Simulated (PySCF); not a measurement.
Trends in electronic spectra. The calculation used PySCF, TDDFT PBE0/def2-SVPD, vertical, gas phase, core orbitals frozen in the response. Geometries: PBE0-D3(BJ)/def2-SVP; one conformer of each isolated species. Triplets are in the Tamm–Dancoff approximation. Atoms past krypton carry core potentials; spin–orbit coupling is left out.

Task: Rank by computed HOMO energy, highest first.
A. `C[O][Zr]([NH2])([NH2])[O]C`
B. `O=S1(=O)OCCO1`
C. `Fc1ccccn1`
D. `c1c(n(nc1)C1CC1)C=C`
E. `CCCCC(F)=C(F)F`
F. `CCCC[N](C)[GeH3]`
G. `ClC(Cl)(/C=C\Cl)Cl`
H. `C=CN=C=O`

Result: F (-6.13 eV), D (-6.48 eV), A (-6.71 eV), E (-7.15 eV), H (-7.38 eV), C (-7.71 eV), G (-8.08 eV), B (-9.08 eV).

```
                    SMILES  HOMO (eV)  first f ≥ 0.01 (nm)  gap (eV)  α (au)  f (S1)    S1 mainly
          CCCC[N](C)[GeH3]      -6.13                  228      6.52   103.9   0.011    H→L (60%)
           C=Cc1ccnn1C1CC1      -6.48                  247      5.48   109.0   0.370    H→L (96%)
C[O][Zr]([NH2])([NH2])[O]C      -6.71                  224      6.60    98.3   0.008  H→L+1 (64%)
            CCCCC(F)=C(F)F      -7.15                  193      7.64    77.5   0.013    H→L (63%)
                  C=CN=C=O      -7.38                  204      6.55    48.7   0.313    H→L (84%)
                 Fc1ccccn1      -7.71                  225      6.54    62.1   0.003  H-1→L (99%)
        Cl/C=C\C(Cl)(Cl)Cl      -8.08                  218      6.39    92.0   0.158    H→L (83%)
             O=S1(=O)OCCO1      -9.08                  148      9.01    54.7   0.000    H→L (94%)
```

H and L stand for HOMO and LUMO.

- `CCCC[N](C)[GeH3]`: Löwdin shares by element: HOMO nitrogen 55%, carbon 18% or more, germanium 7% (atoms not listed hold the other 20%); LUMO germanium 37%, hydrogen 26% or more (atoms not listed hold the other 37%).
- `C=Cc1ccnn1C1CC1`: Löwdin shares by element: HOMO carbon 49% or more, nitrogen 21% or more (atoms not listed hold the other 30%); LUMO carbon 57% or more, nitrogen 9% or more (atoms not listed hold the other 34%).
- `C[O][Zr]([NH2])([NH2])[O]C`: for S1 the Löwdin share of zirconium is 8% in HOMO and 62% in LUMO+1 (ligand-to-metal charge transfer by this measure).
- `CCCCC(F)=C(F)F`: Löwdin shares by element: HOMO carbon 57% or more, fluorine 22% or more (atoms not listed hold the other 21%); LUMO carbon 48% or more (atoms not listed hold the other 52%).
- `C=CN=C=O`: Löwdin shares by element: HOMO carbon 54% or more, nitrogen 20%, oxygen 12%; LUMO carbon 67%, nitrogen 11% (atoms not listed hold the other 23%).
- `Fc1ccccn1`: Löwdin shares by element: HOMO carbon 74% or more (atoms not listed hold the other 26%); LUMO carbon 58% or more, nitrogen 19% (atoms not listed hold the other 22%).
- `Cl/C=C\C(Cl)(Cl)Cl`: Löwdin shares by element: HOMO carbon 53% or more, chlorine 35% or more; LUMO carbon 62%, chlorine 10% or more (atoms not listed hold the other 28%).
- `O=S1(=O)OCCO1`: Löwdin shares by element: HOMO oxygen 79% or more, carbon 7% or more; LUMO oxygen 35% or more, sulfur 26% (atoms not listed hold the other 39%).

Timing: 8 timed runs behind this (TDDFT PBE0/def2-SVPD; inputs of 8 to 22 atoms) took 16 s to 4.5 min of wall time each (median 90 s), on one thread of various AMD EPYC and Arm Neoverse processors (where recorded). Some hosts were shared with other jobs, which can slow a run.
